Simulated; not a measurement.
All-electron atom: In34+ in [He] 2s2 2p5 3s2 3p3 4f1 (not the ground configuration). Calculated with a radial shooting solver on a logarithmic mesh with Libxc functionals: Dirac Kohn-Sham, AM05, spin-unpolarised, spherical densities, finite nucleus; open shells fill j = l - 1/2 first; Fermi nuclear charge, rms radius 4.6156 fm.

Normalised radial functions P(r) = r R(r) (large component), r in bohr:

r	2p1/2	2p3/2	3p1/2
0.003283	0.0597	0.0326	0.0319
0.00463	0.0999	0.0621	0.0534
0.006584	0.1713	0.1184	0.0915
0.009362	0.2944	0.2213	0.1569
0.01321	0.4947	0.3971	0.2628
0.01878	0.8204	0.6948	0.4328
0.0267	1.3010	1.1508	0.6767
0.03766	1.9086	1.7503	0.9641
0.05355	2.5535	2.4193	1.2045
0.07614	2.9507	2.8832	1.1638
0.1074	2.7832	2.8039	0.5820
0.1527	1.9678	2.0514	-0.5996
0.2172	0.9273	1.0062	-1.7756
0.3063	0.2569	0.2925	-1.9918
0.4356	0.0313	0.0380	-1.1529
0.6193	0.0012	0.0016	-0.3056
0.8736	0.0000	0.0000	-0.0307
1.242	0.0000	0.0000	-0.0007

2p1/2: eigenvalue -5863.7 eV, 0 radial nodes, <r> = 0.106 bohr, 90 % of the charge inside 0.173 bohr. 2p3/2: eigenvalue -5643.4 eV, 0 radial nodes, <r> = 0.111 bohr, 90 % of the charge inside 0.179 bohr. 3p1/2: eigenvalue -2251.3 eV, 1 radial node at r = 0.130 bohr, <r> = 0.292 bohr, 90 % of the charge inside 0.433 bohr.

The run behind this needed 0.11 s of wall time on one thread (processor not recorded).
